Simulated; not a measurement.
Born–Oppenheimer molecular dynamics of C₂H₁₀OSi (14 atoms, charge 0, multiplicity 1). It starts at the highest image of a converged band. Of that band: Neighbouring images differ by up to 2.7 eV, so the band resolves the path poorly. A vibrational analysis at the climbing image gives one clearly imaginary mode, 1409i cm⁻¹: a first-order saddle point.

Level of theory: RKS B3LYP-D4/def2-SVP.

```yaml
ensemble: NVE (velocity Verlet)
time_step: 0.5 fs
steps_asked: 200
starting_velocities_drawn_for: 300 K
seed: 11704
```

Frames 1 fs apart, positions in Å, forces in eV/Å.

Velocities at 50.0 fs (Å/ps):

```
Si 0.23 0.87 -7.57
C 10.23 -12.03 7.24
O -9.32 3.88 -3.52
C -3.13 4.71 -4.02
H -1.58 10.37 -2.38
H -9.26 27.72 -15.88
H -1.45 -7.30 141.30
H -6.98 46.00 106.41
H 27.55 -33.60 4.46
H 4.99 -22.75 28.91
H 20.82 -6.51 -0.44
H 13.95 -19.18 3.36
H 10.23 4.43 -18.58
H -1.41 2.23 -18.73
```

```xyz
14
Properties=species:S:1:pos:R:3:forces:R:3 time_fs=50.0 energy_less_start_eV=-2.015 T=1600
Si 0.123 0.788 0.314 0.43 -1.46 -1.01
C 1.034 -0.878 0.802 0.69 1.76 0.80
O -0.255 0.980 -1.328 -0.05 -0.49 -0.04
C -1.109 -0.050 -1.812 0.85 -0.24 -0.21
H 1.115 1.855 0.443 -0.13 0.61 0.67
H -1.235 0.625 0.945 0.31 0.61 0.42
H 0.313 0.824 6.470 -0.38 2.11 -0.56
H 0.170 1.626 6.257 0.38 -2.11 0.56
H 1.887 -0.610 1.532 -1.19 -0.43 -0.74
H 1.491 -1.461 0.017 0.34 -0.10 -0.83
H 0.316 -1.535 1.271 -0.36 -0.42 0.61
H -0.664 -1.027 -1.520 -0.32 -0.08 -0.35
H -1.229 -0.045 -2.930 0.13 0.30 0.76
H -2.074 0.025 -1.311 -0.70 -0.07 -0.08
14
Properties=species:S:1:pos:R:3:forces:R:3 time_fs=51.0 energy_less_start_eV=-1.875 T=1511
Si 0.123 0.788 0.306 0.57 -1.39 -0.82
C 1.045 -0.889 0.810 0.75 2.09 0.76
O -0.264 0.983 -1.331 0.06 -0.47 -0.03
C -1.112 -0.045 -1.816 1.28 -0.91 -0.45
H 1.113 1.869 0.444 -0.21 0.46 0.63
H -1.243 0.656 0.931 0.37 0.52 0.44
H 0.310 0.828 6.609 -0.48 2.76 -0.80
H 0.165 1.661 6.367 0.48 -2.76 0.80
H 1.909 -0.646 1.533 -1.24 -0.27 -0.69
H 1.498 -1.485 0.041 0.42 -0.21 -1.13
H 0.335 -1.543 1.274 -0.64 -0.58 0.80
H -0.652 -1.046 -1.519 -0.65 0.58 -0.53
H -1.218 -0.040 -2.945 0.12 0.26 1.01
H -2.079 0.027 -1.330 -0.83 -0.08 0.02
14
Properties=species:S:1:pos:R:3:forces:R:3 time_fs=52.0 energy_less_start_eV=-1.926 T=1544
Si 0.124 0.789 0.298 0.73 -1.24 -0.60
C 1.056 -0.898 0.818 0.46 1.84 0.40
O -0.273 0.987 -1.335 0.17 -0.45 0.00
C -1.113 -0.041 -1.821 1.31 -1.29 -0.43
H 1.108 1.886 0.451 -0.31 0.26 0.55
H -1.247 0.691 0.921 0.42 0.41 0.45
H 0.302 0.858 6.739 -0.42 2.45 -0.77
H 0.164 1.670 6.484 0.42 -2.45 0.77
H 1.919 -0.684 1.528 -1.00 -0.04 -0.43
H 1.508 -1.510 0.055 0.30 -0.10 -1.09
H 0.348 -1.558 1.284 -0.63 -0.48 0.75
H -0.646 -1.059 -1.522 -0.84 0.97 -0.61
H -1.206 -0.031 -2.950 0.09 0.21 0.99
H -2.091 0.028 -1.349 -0.69 -0.10 0.00
14
Properties=species:S:1:pos:R:3:forces:R:3 time_fs=53.0 energy_less_start_eV=-2.093 T=1648
Si 0.124 0.788 0.290 0.88 -1.03 -0.35
C 1.067 -0.907 0.827 -0.18 1.11 -0.22
O -0.283 0.990 -1.338 0.29 -0.44 0.07
C -1.114 -0.038 -1.825 0.98 -1.39 -0.18
H 1.101 1.906 0.463 -0.41 0.05 0.46
H -1.247 0.731 0.916 0.45 0.29 0.45
H 0.290 0.910 6.863 -0.18 1.10 -0.38
H 0.167 1.657 6.608 0.18 -1.10 0.38
H 1.919 -0.722 1.518 -0.49 0.24 0.02
H 1.522 -1.536 0.059 0.03 0.18 -0.78
H 0.355 -1.576 1.301 -0.36 -0.16 0.50
H -0.648 -1.063 -1.532 -0.87 1.08 -0.58
H -1.194 -0.021 -2.945 0.04 0.18 0.70
H -2.111 0.029 -1.367 -0.34 -0.12 -0.10
14
Properties=species:S:1:pos:R:3:forces:R:3 time_fs=54.0 energy_less_start_eV=-2.091 T=1645
Si 0.126 0.788 0.281 1.00 -0.80 -0.08
C 1.079 -0.914 0.835 -1.04 0.23 -0.95
O -0.292 0.993 -1.342 0.42 -0.42 0.17
C -1.114 -0.037 -1.830 0.40 -1.24 0.19
H 1.090 1.926 0.479 -0.47 -0.14 0.36
H -1.243 0.773 0.915 0.45 0.17 0.44
H 0.277 0.972 6.983 0.29 -1.80 0.68
H 0.172 1.633 6.735 -0.28 1.80 -0.68
H 1.915 -0.758 1.509 0.20 0.51 0.57
H 1.536 -1.561 0.055 -0.28 0.52 -0.36
H 0.358 -1.596 1.323 0.00 0.23 0.16
H -0.658 -1.057 -1.547 -0.75 0.91 -0.46
H -1.180 -0.009 -2.934 -0.03 0.15 0.19
H -2.133 0.028 -1.387 0.09 -0.13 -0.21
14
Properties=species:S:1:pos:R:3:forces:R:3 time_fs=55.0 energy_less_start_eV=-1.911 T=1536
Si 0.127 0.787 0.273 1.08 -0.57 0.21
C 1.089 -0.921 0.842 -1.81 -0.47 -1.56
O -0.300 0.996 -1.345 0.56 -0.41 0.28
C -1.114 -0.036 -1.835 -0.27 -0.82 0.50
H 1.074 1.946 0.499 -0.48 -0.30 0.24
H -1.235 0.817 0.918 0.43 0.04 0.42
H 0.266 1.017 7.110 0.62 -4.14 1.73
H 0.175 1.627 6.856 -0.62 4.14 -1.73
H 1.913 -0.789 1.505 0.80 0.72 1.02
H 1.547 -1.580 0.048 -0.52 0.79 0.01
H 0.362 -1.614 1.347 0.31 0.57 -0.17
H -0.676 -1.043 -1.566 -0.48 0.45 -0.25
H -1.167 0.004 -2.922 -0.09 0.13 -0.43
H -2.155 0.025 -1.409 0.47 -0.12 -0.29
14
Properties=species:S:1:pos:R:3:forces:R:3 time_fs=56.0 energy_less_start_eV=-1.980 T=1576
Si 0.129 0.786 0.265 1.11 -0.38 0.50
C 1.098 -0.928 0.849 -2.12 -0.81 -1.77
O -0.309 0.998 -1.349 0.68 -0.41 0.42
C -1.113 -0.036 -1.840 -0.93 -0.17 0.55
H 1.054 1.962 0.521 -0.43 -0.41 0.13
H -1.222 0.861 0.925 0.39 -0.09 0.39
H 0.261 1.026 7.252 0.32 -2.30 1.06
H 0.172 1.657 6.961 -0.32 2.30 -1.06
H 1.919 -0.814 1.511 1.00 0.82 1.11
H 1.553 -1.592 0.041 -0.65 0.93 0.26
H 0.368 -1.627 1.369 0.47 0.76 -0.40
H -0.698 -1.024 -1.587 -0.09 -0.26 0.02
H -1.155 0.019 -2.913 -0.14 0.11 -0.92
H -2.172 0.022 -1.434 0.71 -0.09 -0.29
14
Properties=species:S:1:pos:R:3:forces:R:3 time_fs=57.0 energy_less_start_eV=-2.008 T=1593
Si 0.131 0.784 0.257 1.10 -0.23 0.79
C 1.106 -0.937 0.854 -1.85 -0.74 -1.50
O -0.317 1.000 -1.351 0.78 -0.43 0.54
C -1.114 -0.036 -1.844 -1.44 0.59 0.20
H 1.030 1.974 0.545 -0.34 -0.46 0.01
H -1.206 0.904 0.936 0.33 -0.22 0.36
H 0.259 1.012 7.404 -0.09 0.69 -0.34
H 0.165 1.709 7.057 0.09 -0.69 0.34
H 1.934 -0.830 1.527 0.68 0.81 0.76
H 1.553 -1.595 0.036 -0.65 0.91 0.35
H 0.379 -1.632 1.387 0.47 0.78 -0.51
H -0.721 -1.008 -1.609 0.33 -1.05 0.29
H -1.145 0.035 -2.913 -0.16 0.08 -1.08
H -2.182 0.018 -1.461 0.75 -0.04 -0.22
14
Properties=species:S:1:pos:R:3:forces:R:3 time_fs=58.0 energy_less_start_eV=-1.877 T=1511
Si 0.133 0.783 0.249 1.04 -0.14 1.08
C 1.111 -0.945 0.857 -1.23 -0.31 -0.93
O -0.324 1.002 -1.354 0.84 -0.46 0.65
C -1.116 -0.035 -1.847 -1.62 1.09 -0.50
H 1.003 1.982 0.568 -0.19 -0.45 -0.09
H -1.187 0.946 0.950 0.27 -0.34 0.32
H 0.256 1.005 7.553 -0.28 2.16 -1.15
H 0.160 1.755 7.155 0.28 -2.16 1.15
H 1.955 -0.839 1.550 0.06 0.74 0.14
H 1.547 -1.590 0.035 -0.52 0.73 0.27
H 0.394 -1.630 1.401 0.30 0.64 -0.48
H -0.740 -1.002 -1.627 0.62 -1.54 0.46
H -1.135 0.051 -2.923 -0.16 0.00 -0.84
H -2.186 0.013 -1.490 0.60 0.03 -0.08
14
Properties=species:S:1:pos:R:3:forces:R:3 time_fs=59.0 energy_less_start_eV=-1.798 T=1461
Si 0.136 0.782 0.241 0.93 -0.11 1.36
C 1.116 -0.954 0.860 -0.56 0.41 -0.31
O -0.331 1.004 -1.357 0.87 -0.51 0.72
C -1.119 -0.034 -1.852 -1.35 1.03 -1.30
H 0.973 1.986 0.591 0.00 -0.38 -0.18
H -1.165 0.984 0.968 0.19 -0.46 0.26
H 0.250 1.017 7.692 -0.31 2.55 -1.43
H 0.157 1.782 7.264 0.31 -2.55 1.43
H 1.976 -0.841 1.574 -0.54 0.64 -0.47
H 1.536 -1.577 0.036 -0.30 0.42 0.02
H 0.412 -1.622 1.410 -0.01 0.36 -0.33
H -0.754 -1.010 -1.642 0.65 -1.41 0.45
H -1.128 0.068 -2.941 -0.15 -0.11 -0.34
H -2.183 0.009 -1.520 0.27 0.11 0.11
14
Properties=species:S:1:pos:R:3:forces:R:3 time_fs=60.0 energy_less_start_eV=-1.834 T=1483
Si 0.139 0.780 0.234 0.80 -0.13 1.62
C 1.121 -0.963 0.863 -0.06 1.29 0.18
O -0.338 1.005 -1.358 0.85 -0.56 0.75
C -1.123 -0.032 -1.857 -0.71 0.43 -1.96
H 0.944 1.986 0.612 0.21 -0.26 -0.25
H -1.141 1.017 0.987 0.12 -0.56 0.20
H 0.242 1.054 7.817 -0.24 2.06 -1.21
H 0.157 1.784 7.387 0.24 -2.06 1.21
H 1.993 -0.837 1.594 -0.94 0.54 -0.92
H 1.522 -1.561 0.037 -0.01 0.03 -0.34
H 0.429 -1.611 1.416 -0.39 -0.01 -0.09
H -0.762 -1.032 -1.652 0.45 -0.71 0.31
H -1.121 0.083 -2.962 -0.14 -0.23 0.18
H -2.179 0.006 -1.549 -0.16 0.18 0.31
14
Properties=species:S:1:pos:R:3:forces:R:3 time_fs=61.0 energy_less_start_eV=-1.868 T=1502
Si 0.143 0.779 0.228 0.64 -0.20 1.86
C 1.125 -0.970 0.866 0.20 2.08 0.42
O -0.344 1.006 -1.360 0.81 -0.62 0.74
C -1.127 -0.030 -1.864 -0.01 -0.33 -2.36
H 0.917 1.984 0.631 0.42 -0.12 -0.31
H -1.117 1.046 1.009 0.04 -0.65 0.13
H 0.231 1.109 7.931 -0.06 0.51 -0.32
H 0.159 1.767 7.521 0.06 -0.51 0.32
H 2.001 -0.827 1.606 -1.08 0.45 -1.15
H 1.508 -1.544 0.035 0.25 -0.32 -0.67
H 0.444 -1.600 1.421 -0.75 -0.35 0.15
H -0.766 -1.059 -1.659 0.17 0.18 0.13
H -1.117 0.097 -2.982 -0.12 -0.34 0.57
H -2.176 0.004 -1.575 -0.56 0.22 0.48
```

Of the whole run (100 fs, mean temperature of the second half 1553 K): The conserved energy stayed within 0.47 meV per atom of its start (net change -0.25 meV per atom), so the integration is sound. The system heated up, since it started high on the potential surface and ran downhill. A run of 0.1 ps of so small a system gives no equilibrium averages. The orbitals stay closed-shell, which can raise the energy where a bond breaks towards radicals; this wasn't checked here.

The run took 8 min on 2 threads of Arm Neoverse V1, with other jobs on the host, peak memory 0.24 GiB.
